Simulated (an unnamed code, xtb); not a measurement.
One start relaxed at several levels (xtb for GFN2-xTB, else the unnamed code in def2-TZVP; the unnamed code runs restricted): SiCCl4, start arrangement: three ligands on one centre, atom Si1.

```xyz
6

Si    -0.1123    -0.4567    -0.1066
C      0.4656     0.7682     1.1827
Cl    -0.4430     0.5385    -1.9605
Cl    -1.9306    -1.3716     0.5209
Cl     1.3614    -1.9689    -0.3871
Cl     0.6589     2.4905     0.7507
```
Charge 0, spin multiplicity 1.

Bonds are judged by distance (1.2 times the sum of covalent radii, 1.32 for bridging hydrogen, 1.5 where pieces are held stiffly; atoms across a flat four-ring of two O, N, S or halogen bridges, and doubly bridged s-block atoms, are not joined).

| level | first stationary point | lowering from it (kcal/mol) | final structure | point group | Cl–Si bonds (Å) | C–Cl bonds (Å) | C–Si bonds (Å) | lowest mode (cm⁻¹) | rough cost (core-s, shared machine) |
|---|---|---|---|---|---|---|---|---|---|
| GFN2-xTB | minimum | 0.0 | network as at the start; three-dimensional, 5 bonds (1 C with 2 neighbours, 4 Cl with 1 neighbour, 1 Si with 4 neighbours) Cl[C][Si](Cl)(Cl)Cl | Cs | 2.023 to 2.028 | 1.632 | 1.887 | 20 | - |
| PBE0-D3(BJ) | minimum | 0.0 | network as at the start; three-dimensional, 5 bonds (1 C with 2 neighbours, 4 Cl with 1 neighbour, 1 Si with 4 neighbours) Cl[C][Si](Cl)(Cl)Cl | Cs | [?] | [?] | [?] | 23 | 500 |

Estimate the withheld PBE0-D3(BJ) entries.


- PBE0-D3(BJ), Cl–Si bonds (Å): 2.028 to 2.036
- PBE0-D3(BJ), C–Cl bonds (Å): 1.661
- PBE0-D3(BJ), C–Si bonds (Å): 1.891

The multiplicity was held at 1; other spin states were not compared, and one may lie lower.
GFN2-xTB: Another start of this set ends 16.6 kcal/mol lower at this level (ClC(Cl)=[Si](Cl)Cl; Cs).
PBE0-D3(BJ): Another start of this set ends 1.71 kcal/mol lower at this level (ClC(Cl)=[Si](Cl)Cl; C2v).
